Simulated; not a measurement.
Excited configurations of Hs I: one electron is placed in a higher orbital outside [Rn] 5f14 6d5 7s2. The ground configuration is [Rn] 5f14 6d6 7s2. Method: Dirac Kohn-Sham, PBE, spin-unpolarised, spherical densities, finite nucleus; open shells fill j = l - 1/2 first; Fermi nuclear charge, rms radius 5.97 fm (estimated from 0.836 A^(1/3) + 0.57 fm); computed with a radial shooting solver on a logarithmic mesh with Libxc functionals. Excitation = E - E(ground); binding = E(ion) - E, where the ion is the core of charge +1; n* = 1/sqrt(2 binding) in atomic units, and the quantum defect is n - n*.

outer orbital  excitation (eV)  binding (eV)     n*  quantum defect
6f5/2                    7.484         0.915  3.855           2.145
7p1/2                    2.245         6.154  1.487           5.513
7d3/2                    6.806         1.593  2.922           4.078
7f5/2                    7.763         0.636  4.625           2.375

The Delta-SCF ionisation energy is 8.399 eV (NIST Atomic Spectra Database: 7.6 eV, semi-empirical). Self-interaction in the functional shifts the binding energies and quantum defects, so they are the method's values and not measured ones. Spin polarisation and multiplet splitting are left out, so open shells lie too high by an amount that depends on their filling.

Beside tabulated values, note that spin-unpolarised runs miss the spin-polarisation part of the exchange energy of open shells.

Time and hardware: 6 timed runs behind this needed 0.21 to 0.31 s of wall time each (median 0.23 s), on one thread (processor not recorded).
